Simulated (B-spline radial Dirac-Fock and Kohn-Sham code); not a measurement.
## Auger decay of the 4p3/2 hole in Fr⁵⁺

System: Fr⁵⁺, [Xe] 4f14 5d10 6s2 6p2.

These are calculated numbers from a radial finite-basis atomic code; the model is independent-particle radiative and Coulomb Auger rates from relativistic LDA hole-state orbitals, with Dirac-Fock energies. Kinetic energies are configuration averages from the vacuum level; the two-hole energies are estimated from single-hole states.

```
transition  kinetic energy (eV)  width (meV)  share (%)
   N3-N4O3                 5.46          489        6.6
   N3-N5O3                36.88         1340       18.2
   N3-N4O4                92.64          157        2.1
   N3-N4O5                97.65          251        3.4
   N3-N5O4                123.4         1090       14.8
   N3-N5O5                129.2         1320       17.9
   N3-N5P1                170.8          205        2.8
   N3-N5P3                193.7         75.4        1.0
   N3-N6O1                255.7         75.0        1.0
   N3-N7O1                263.1          171        2.3
   N3-N7O2                320.2          144        1.9
   N3-N6O3                350.2          486        6.6
   N3-N7O3                357.7          592        8.0
   N3-N6O5                442.4         77.1        1.0
   N3-N7O5                449.9         99.0        1.3
   N3-O3O5                560.3         92.0        1.2
```

Coster-Kronig rates are the weakest part of this model and often come out 1.5 to 2.5 times too large. Channels within a few eV of threshold rest on estimated energies and may be closed in reality. The listed channels hold 90 % of the non-radiative rate. Summed by principal shells, of 7.39 eV in all: NNO 86.3 %, NNP 6.9 %, NOO 4.7 %, NNN 1.7 %, NOP 0.4 %.
